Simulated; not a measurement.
```yaml
crystal:
  periodic: [false, false, false]
  atoms:
    - {symbol: Hg, position_ang: [-1.845614, 0.162996, -0.969755]}
    - {symbol: Hg, position_ang: [1.845672, -0.163140, 0.969564]}
    - {symbol: O, position_ang: [0.373867, 0.145121, -0.687578]}
    - {symbol: O, position_ang: [-0.373925, -0.144977, 0.687769]}
basis:
  gaussian: {orbitals: def2-TZVP, initial_orbitals: start.molden}
hamiltonian: {xc: pbe}
correlation: {method: rpa}
scf: {omitted_lower_state_checks: [starts]}
```

The file start.molden holds the orbitals of an earlier run on this structure, at another level or in another basis.

```sh
$ dft run in.yaml --threads 4 --pin off --events-out ev --progress --plain --max-ram 3916MiB
```

It prints (some lines left out):

```
Functional definition: PBE
1153 factors; integrals over basis functions are off by at most 9.0e-4 eV
mean field evaluation 1: about -12441.9340 eV, gradient 1.0e1 eV
mean field evaluation 2: about -12442.0815 eV, gradient 1.6e-1 eV
mean field evaluation 4: about -12442.0759 eV, gradient 3.8e-4 eV
mean field evaluation 8: about -12442.0774 eV, gradient 4.0e-1 eV
mean field evaluation 16: about -12442.0816 eV, gradient 8.1e-7 eV
mean field -12442.08163726 eV, -457.2380666233 hartree, gradient 4.7e-6 eV, S^2 0.000000; 0 other end points of the search recorded, 0 dependent functions left out; unrestricted orbitals would lower it
mean field evaluation 32: about -12370.9261 eV, gradient 1.8e-4 eV
2 core orbitals not correlated: weight in the atoms' cores, before any rotation towards them, 1.000 or more for the frozen orbitals, at most 0.000 for the correlated occupied ones
reference -12366.74466328 eV, -454.4694838948 hartree; 26, 26 occupied and 120, 120 virtual orbitals, 1153 factors
Error: the energy between an occupied orbital and the lowest state that it is excited into in its spin channel is -0.2008 eV and must be positive: a state without a gap has no random-phase energy
```

**Question.** Can the result of this run be used?

**Answer.** No. The run stopped with an error. The reference has no gap: an occupied orbital lies above an empty one, and the correlation energy can't be formed.

Timing: the calculation behind this (4 atoms in its input) lasted 1.9 s of wall time on 4 threads of AMD EPYC 9R45. The host was shared, so the time is rough. The program was a development build.
